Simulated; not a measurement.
```yaml
crystal:
  periodic: [false, false, false]
  atoms:
    - {symbol: C, position_ang: [-2.131699, 1.053680, -1.681252]}
    - {symbol: Si, position_ang: [-1.123346, -1.884371, 1.137246]}
    - {symbol: B, position_ang: [2.181513, -1.305288, 3.467784]}
    - {symbol: Al, position_ang: [3.723728, 1.010692, 0.125569]}
    - {symbol: H, position_ang: [-2.763340, 0.054518, -3.773077]}
    - {symbol: H, position_ang: [-4.008550, 2.303340, -0.841109]}
    - {symbol: H, position_ang: [-0.470432, 2.744191, -2.200218]}
    - {symbol: H, position_ang: [-3.538988, -4.107842, 1.076189]}
    - {symbol: H, position_ang: [3.336280, -2.745534, 5.319027]}
    - {symbol: H, position_ang: [4.977217, 2.763974, -2.623782]}
basis:
  gaussian: {orbitals: aug-pcseg-2}
hamiltonian: {xc: {name: BLYP}}
```

```sh
$ dft run in.yaml --threads 2 --pin off --events-out ev --progress --plain --max-ram 4352MiB
```

It prints (some lines left out):

```
Functional definition: BLYP
1412 factors; their error is unknown
mean field evaluation 1: about -16233.2658 eV, gradient 5.0e1 eV
mean field evaluation 2: about -15798.8242 eV, gradient 1.9e2 eV
mean field evaluation 4: about -15899.0001 eV, gradient 1.8e2 eV
mean field evaluation 8: about -16254.2454 eV, gradient 1.8e0 eV
mean field evaluation 16: about -16254.2631 eV, gradient 2.0e-5 eV
mean field -16254.26307343 eV, -597.3331504132 hartree, gradient 7.9e-6 eV, S^2 0.000000; 8 other end points of the search recorded, 0 dependent functions left out
reference -16254.26384506 eV, -597.3331787703 hartree; 22, 22 occupied and 308, 308 virtual orbitals, 1412 factors
Total energy: -16254.26384506 eV, -597.3331787703 hartree
```

Q: What is wrong with this run?

A: The geometry is stretched to more than twice its size. The calculation finished and met its thresholds. The result belongs to that input, not to the molecule as meant.
